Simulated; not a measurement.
Reactions of C2H5AlBrF (`C[CH2][Al]([F])[Br]`).

Program: an electronic-structure code. Geometries: PBE0-D4/def2-TZVP. ΔE: electronic, gas phase. CCSD(T)/CBS is the MP2 limit (def2-TZVPP, def2-QZVPP) plus CCSD(T) − MP2 in def2-TZVPP, frozen cores. This one scheme is used for every species. DFT in def2-TZVPP. def2 core potentials past Kr. For Br, Ge, Mo, Sn outer-core shells are correlated without core-valence functions, which leaves a few kJ/mol of doubt a bond. Scalar relativity is left out up to krypton. Each species was taken in one conformer, which may not be the lowest.

```tsv
reaction	ωB97M-V (eV)	HF/CBS(def2) (eV)	MP2/CBS(def2) (eV)	ωB97X-V (eV)	CCSD(T)/CBS(def2) (eV)
`C[CH2][Al]([F])[Br]` + `N[SiH](N)[SiH3]` → `[NH2][Al]([F])[Br]` + `CC[SiH](N)[SiH3]`	-0.32	-0.34	-0.35	-0.34	-0.35
`C[CH2][Al]([F])[Br]` + `C=C[SiH](O)O` → `C[CH2][AlH][Br]` + `C=C(F)[SiH](O)O`	2.70	2.80	2.96	2.66	2.84
`C[CH2][Al]([F])[Br]` + `C[O][GeH]([OH])[O]C` → `CC[O][GeH]([O]C)[O]C` + `[F][AlH][Br]`	0.84	0.65	0.91	0.77	0.84
`C[CH2][Al]([F])[Br]` + `[OH][Al]([OH])[Br]` → `C[CH2][Al]([OH])[F]` + `[OH][Al]([Br])[Br]`	0.03	0.04	0.02	0.03	0.02
`C[CH2][Al]([F])[Br]` + `[CH3][Sn]([F])([F])[SiH3]` → `C[CH2][Al]([F])[SiH3]` + `[CH3][Sn]([F])([F])[Br]`	0.99	0.93	1.03	0.93	0.95
`C[CH2][Al]([F])[Br]` + ethanol → diethyl ether + `[F][AlH][Br]`	0.67	0.52	0.74	0.61	0.68
`C[CH2][Al]([F])[Br]` + `N[Si](N)(Cl)Cl` → `[F][Al]([Cl])[Br]` + `CC[Si](N)(N)Cl`	-0.48	-0.57	-0.53	-0.50	-0.53
`C[CH2][Al]([F])[Br]` + HBr → `[F][Al]([Br])[Br]` + ethane	-1.59	-1.84	-1.70	-1.61	-1.65
`C[CH2][Al]([F])[Br]` + `[OH][Mo](=[S])(=[S])[Cl]` → `C[CH2][Al]([Cl])[Br]` + `[OH][Mo]([F])(=[S])=[S]`	0.31	0.33	0.70	0.26	0.45
`C[CH2][Al]([F])[Br]` + `CN(C)[Si]N` → `C[CH2][Al]([NH2])[F]` + `CN(C)[Si]Br`	0.22	0.35	0.20	0.26	0.21
```

Largest T1 diagnostic: 0.025, for `[OH][Mo]([F])(=[S])=[S]`.

Wall-clock times of runs on species here (2 to 20 atoms): PBE0-D4/def2-TZVPP single point (30 runs), 0.5 to 14 s each on 2 to 6 threads, plus one NVIDIA H100 GPU for 4 of the runs; CCSD(T)/def2-QZVPP single point (2 runs), 6.5 s to 4.8 min each on 2 threads. They ran on various AMD EPYC, Arm Neoverse and Intel Xeon processors (where recorded). Some hosts and some GPUs were shared, and the program was a development build.
